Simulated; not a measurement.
Correlation energies from several functionals, in hartree. Species: Rn [Rn]; Be [He] 2s2; No [Rn] 5f14 7s2. Calculated with a radial shooting solver on a logarithmic mesh with Libxc functionals: non-relativistic Kohn-Sham, exchange-only B88, spin-polarised, spherical densities, point nucleus. Every spin shell is full or empty, so the densities are truly spherical. Functionals are evaluated on that one density, not self-consistently.

PW92: Rn -8.9890; Be -0.22383; No -10.971
VWN5: Rn -9.0245; Be -0.22457; No -11.013
Chachiyo: Rn -8.8924; Be -0.21866; No -10.860
PBE: Rn -5.3203; Be -0.084758; No -6.6117
P86: Rn -5.9799; Be -0.092767; No -7.4025
PW91: Rn -5.7032; Be -0.093521; No -7.0693
AM05: Rn -8.4785; Be -0.19594; No -10.391
revTPSS: Rn -5.3638; Be -0.091950; No -6.6583
r2SCAN: Rn -5.3641; Be -0.083267; No -6.6933
Tao-Mo: Rn -5.2011; Be -0.063846; No -6.4929

Timing: 3 timed runs behind this took 0.13 to 0.48 s of wall time each, on one thread (processor not recorded).
